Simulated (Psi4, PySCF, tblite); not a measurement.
Two rigid molecules brought together: C3H6O ··· H4OSi (SMILES CC(C)=O and O[SiH3]). Monomers: optimised at B3LYP-D3(BJ) (def2-TZVP), held rigid. Orientation: lowest of the rigid-body minima from ten starts at GFN2-xTB. The monomers approach along the line of their centres of mass (distance R); nothing else relaxes. The table gives interaction energies.

```csv
R / Å,A,B,C
3.74,6.13,4.41,12.34
3.89,-1.39,-3.29,3.51
4.13,-6.24,-8.64,-3.19
4.32,-6.87,-9.53,-5.02
4.48,-6.50,-9.15,-5.40
4.68,-5.65,-8.07,-5.17
5.06,-4.07,-5.70,-4.03
5.36,-3.13,-4.10,-3.14
5.85,-2.11,-2.27,-2.09
6.51,-1.31,-1.11,-1.26
7.53,-0.70,-0.55,-0.65
8.85,-0.37,-0.28,-0.33
```

Energies in kcal/mol.

### Question
Assign the columns to these levels of theory: GFN2-xTB in tblite; HF/aug-cc-pVDZ, counterpoise-corrected run with Psi4; PySCF with restricted B3LYP/6-31G*, spherical d, no counterpoise correction.

### Answer
A is GFN2-xTB; B is RKS-B3LYP/6-31G*; C is HF/aug-cc-pVDZ.
